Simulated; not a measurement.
All-electron atom: neutral ruthenium in [Kr] 4d6 5s1 5p1 (not the ground configuration).

Calculated with a radial shooting solver on a logarithmic mesh with Libxc functionals: scalar-relativistic Kohn-Sham, PBEsol, spin-unpolarised, spherical densities, point nucleus.

Energy parts (hartree):
total: -4528.22501
kinetic: 4682.31312
electron-nucleus: -10918.68642
Hartree: 1838.94338
exchange-correlation: -130.79508

Orbitals (lengths in bohr, moments of r in powers of bohr; r(max) is where P^2 peaks):
orbital  occ.  eigenvalue (hartree)   r(max)
1s          2             -805.8942  0.02173
2s          2             -116.0419   0.1230
2p          6             -103.9680  0.09825
3s          2             -20.57985   0.3618
3p          6             -16.61306   0.3550
3d         10             -10.22587   0.3009
4s          2              -2.98391   0.9129
4p          6              -1.87843   0.9804
4d          6              -0.33634    1.196
5s          1              -0.22843    2.592
5p          1              -0.07727    3.450

The highest occupied level is 5p at -2.103 eV. Summed over all electrons, <r^2> = 66.57 bohr^2, which gives a Langevin (diamagnetic) susceptibility term of -52.7 x 10^-6 cm^3/mol.

The calculation behind this took 0.16 s of wall time on one thread (processor not recorded).
